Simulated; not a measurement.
The gradient vanishes at this geometry of [BH3]+.

```xyz
4

B     -0.1003     0.1328    -0.2180
H     -1.2399    -0.2384    -0.1000
H      0.4082    -0.5387     0.8854
H      0.9321     0.6444    -0.5675
```
Charge +1, spin multiplicity 2.

Q: Minimum or saddle, according to PBE/def2-TZVP, unrestricted as run?

A: First-order saddle, 570i cm⁻¹. Modes (cm⁻¹): 570i, 847, 912, 1364, 2452, 2651. The lowest imaginary mode moves mainly H3, H4, H2. Stepping along it and relaxing lowers the energy by 3.19 kcal/mol: the long B1–H3 bond shortens and the angles change (that point against this one: B–H 1.18/1.28 against 1.20/1.39 Å; sorted bond angles differing by up to 49°, perhaps another electronic state), and the point group is then C2v (minimum). At the final point <S²> = 0.75.
